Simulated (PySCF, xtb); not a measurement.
Ga(H)2(Cl)(SH2) (ClGaH4S), SMILES S.[Cl][GaH2] (of its parts, which are bonded in the computed structure), neutral, multiplicity 1.

GFN2-xTB (xtb 6.7.1) at its own geometry gives an orbital gap of 4.57 eV and a dipole moment of 3.10 D.

Coordinates come from a PBE-D3(BJ)/def2-SVP optimisation.

**Question.** What does CAM-B3LYP/def2-TZVPD run with PySCF give? (An estimate is asked for; the answer gives what the named calculation found.)

**Answer.** gap 9.30 eV (levels -9.38 and -0.07 eV), dipole 3.35 D.
